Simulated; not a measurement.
Ac XVI, configuration [Xe] 4f14 5d6. All-electron calculation, Dirac Kohn-Sham, LDA (Slater exchange, Perdew-Wang correlation), spin-unpolarised, spherical densities, point nucleus; open shells are shared between the two j in proportion to 2j + 1. Program: a radial shooting solver on a logarithmic mesh with Libxc functionals.

Spin-orbit splittings of the eigenvalues, e(l+1/2) - e(l-1/2), with zeta = 2 splitting/(2l+1) and mean radii in bohr:

| shell | occ. | splitting (eV) | zeta (eV) | <r> j=l-1/2 | <r> j=l+1/2 |
|---|---|---|---|---|---|
| 2p | 6 | 3248 | 2166 | 0.04833 | 0.05816 |
| 3p | 6 | 742.1 | 494.7 | 0.1455 | 0.1633 |
| 3d | 10 | 153.2 | 61.28 | 0.1410 | 0.1463 |
| 4p | 6 | 191.0 | 127.4 | 0.3361 | 0.3719 |
| 4d | 10 | 35.52 | 14.21 | 0.3699 | 0.3807 |
| 4f | 14 | 9.016 | 2.576 | 0.3730 | 0.3784 |
| 5p | 6 | 46.84 | 31.23 | 0.7253 | 0.7935 |
| 5d | 6 | 7.675 | 3.070 | 0.8668 | 0.8871 |

The calculation behind this needed 0.21 s of wall time on one thread (processor not recorded).
